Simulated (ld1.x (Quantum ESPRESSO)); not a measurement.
Zn: RRKJ pseudisation with PBEsol, scalar-relativistic reference atom.

Zn, norm-conserving RRKJ (Kleinman–Bylander form), made with ld1.x (Quantum ESPRESSO) 7.5 (PBEsol, scalar-relativistic). Core [Ar], reference 3d10 4s1.5 4p0.5. Waves: 4s (bound): rc 1.45 bohr; 4p (bound): rc 3.30 bohr; 3d (bound): rc 0.90 bohr. Local part: all-electron potential smoothed inside 2.70 bohr (lloc = -1). Core correction: a·sin(br)/r model core, default radius (core density twice the valence density). rho0 = 0.001.

All-electron outer shells of the reference configuration (PBEsol, scalar-relativistic, ld1.x):

| shell | level (eV) | outermost node (bohr) | outermost maximum (bohr) |
| --- | --- | --- | --- |
| 3s | -130.11 | 0.28 | 0.59 |
| 3p | -84.44 | 0.25 | 0.59 |
| 3d | -11.33 | – | 0.57 |
| 4s | -6.76 | 0.85 | 2.06 |
| 4p | -1.63 | 0.92 | 2.96 |

(1) Is a potential produced?

Results:

(1) No. ld1.x (Quantum ESPRESSO) 7.5 stopped with "compute_chi: n is too large": the Bessel-function wave could not be built (negative determinant in compute_phi), and the routine for χ then failed on it.

Timing: the calculation behind this lasted 1.3 s of wall time on one thread (processor not recorded).
